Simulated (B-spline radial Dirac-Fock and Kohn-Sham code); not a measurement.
**Elastic scattering of 65.9 keV positrons by the Rg atom**

Method: relativistic (Dirac) partial waves in the static field of the Dirac-Fock atom, without polarisation or absorption potentials. Computed with a B-spline atomic structure program.

```
θ (°)  dσ/dΩ (a₀²/sr)  Sherman function
    0             596             0.000
   10           0.628             0.001
   20          0.0626             0.002
   30          0.0156             0.003
   40         0.00562             0.005
   50         0.00256             0.007
   60         0.00136             0.008
   70        0.000804             0.009
   80        0.000518             0.010
   90        0.000357             0.010
  100        0.000260             0.010
  110        0.000199             0.010
  120        0.000160             0.009
  130        0.000133             0.008
  140        0.000115             0.007
  150        0.000103             0.005
  160        9.55e-05             0.004
  170        9.12e-05             0.002
  180        8.98e-05             0.000
```

The total elastic cross section is 1.37 a₀², the first transport cross section 0.0103 a₀² and the second, weighted with (3/2) sin²θ, 0.0244 a₀². The mean deflection is ⟨1 − cos θ⟩ = 0.00746, and 0.082 % of the collisions scatter beyond 90°.

Phase shifts modulo π (rad) for κ = −1 to −5: -1.399, -0.452, 0.145, 0.563, 0.877.
